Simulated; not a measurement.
Results of a calculation; reference values are marked as such.
Species: the tungsten ion W+. Configuration: [Xe] 4f14 6s2 5d(up 2, down 1) (spins set by hand, not the high-spin state).

Level of theory: scalar-relativistic Kohn-Sham, SCAN, spin-polarised, spherical densities, finite nucleus; meta-GGA in the generalised Kohn-Sham scheme; Fermi nuclear charge, rms radius 5.3658 fm (a radial shooting solver on a logarithmic mesh with Libxc functionals).

Energy parts (Ry):
part                       energy
total                 -32284.1864
kinetic                35562.5610
electron-nucleus      -79759.4213
Hartree                12560.0131
exchange-correlation    -647.3392

Orbitals (lengths in bohr, moments of r in powers of bohr; r(90%) holds 90 % of the orbital's charge):
| orbital | occ. | eigenvalue (Ry) | <r> | r(90%) |
|---|---|---|---|---|
| 1s up | 1 | -5113.349 | 0.01835 | 0.0334 |
| 1s down | 1 | -5113.349 | 0.01835 | 0.0334 |
| 2s up | 1 | -885.1320 | 0.07753 | 0.120 |
| 2s down | 1 | -885.1295 | 0.07753 | 0.120 |
| 2p up | 3 | -773.9693 | 0.06943 | 0.113 |
| 2p down | 3 | -773.9668 | 0.06943 | 0.113 |
| 3s up | 1 | -205.2935 | 0.2008 | 0.294 |
| 3s down | 1 | -205.2929 | 0.2008 | 0.294 |
| 3p up | 3 | -172.1648 | 0.2012 | 0.301 |
| 3p down | 3 | -172.1639 | 0.2012 | 0.301 |
| 3d up | 5 | -133.9952 | 0.1825 | 0.283 |
| 3d down | 5 | -133.9932 | 0.1825 | 0.283 |
| 4s up | 1 | -43.36120 | 0.4493 | 0.644 |
| 4s down | 1 | -43.35682 | 0.4493 | 0.644 |
| 4p up | 3 | -32.44401 | 0.4776 | 0.694 |
| 4p down | 3 | -32.43966 | 0.4776 | 0.694 |
| 4d up | 5 | -18.55969 | 0.5113 | 0.767 |
| 4d down | 5 | -18.55412 | 0.5112 | 0.766 |
| 5s up | 1 | -6.64450 | 1.065 | 1.53 |
| 5s down | 1 | -6.60724 | 1.064 | 1.53 |
| 5p up | 3 | -3.96617 | 1.248 | 1.83 |
| 5p down | 3 | -3.92222 | 1.244 | 1.82 |
| 4f up | 7 | -3.24365 | 0.6071 | 1.01 |
| 4f down | 7 | -3.23373 | 0.6059 | 1.00 |
| 5d up | 2 | -1.02196 | 1.890 | 2.95 |
| 6s up | 1 | -1.02058 | 2.802 | 4.07 |
| 6s down | 1 | -0.97385 | 2.864 | 4.17 |
| 5d down | 1 | -0.96496 | 1.899 | 2.98 |

The highest occupied level is 5d down at -13.129 eV. Summed over all electrons, <r^2> = 56.26 bohr^2, which gives a Langevin (diamagnetic) susceptibility term of -44.6 x 10^-6 cm^3/mol. The density falls to 0.001 e/bohr^3 at r = 4.40 bohr. The electron density at the nucleus is 1.515e+06 e/bohr^3 (large components only).

Time and hardware: the calculation behind this took 0.56 s (wall time) on one thread (processor not recorded).
